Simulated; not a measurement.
Removal energies from the tennessine ion Ts12+, [Rn] 5f14 6d5, by Delta-SCF beside the eigenvalue of the level emptied. All-electron calculation, scalar-relativistic Kohn-Sham, r2SCAN, spin-polarised, spherical densities, finite nucleus; meta-GGA in the generalised Kohn-Sham scheme; Fermi nuclear charge, rms radius of each element as measured or else 0.836 A^(1/3) + 0.57 fm. Program: a radial shooting solver on a logarithmic mesh with Libxc functionals. Open shells are filled with parallel spins first.

removed from,final configuration,Delta-SCF (eV),-eigenvalue (eV)
6d,[Rn] 5f14 6d4,209.08,200.08
6p,[Hg] 5f14 6p5 6d5,285.91,276.04
5f,[Rn] 5f13 6d5,337.60,322.79
6s,[Xe] 4f14 5d10 5f14 6s1 6p6 6d5,397.34,385.89

Time and hardware: 5 timed runs behind this needed 0.65 to 0.69 s of wall time each (median 0.66 s), on one thread (processor not recorded).
